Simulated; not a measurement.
Input: A basis named .json is the Basis Set Exchange file of that set.

Input:
```yaml
crystal:
  periodic: [false, false, false]
  atoms:
    - {symbol: Sc, position_ang: [-0.00000000, -0.00000000, -0.45833916]}
    - {symbol: O, position_ang: [0.00000000, 0.00000000, 1.20314028]}
basis:
  gaussian:
    orbitals: def2-TZVPP
    fitting: {mean_field: def2-universal-jkfit, correlation: def2-TZVPP-RIFIT.json}
magnetization: {spin_polarized: true, initial_magnetization: 1}
correlation: {method: mp2, electrons: outside_noble_gas}
```

Q: What final total energy does it print?

A: -834.98210 Eh (RI-MP2/def2-TZVPP). The basis has 95 functions.
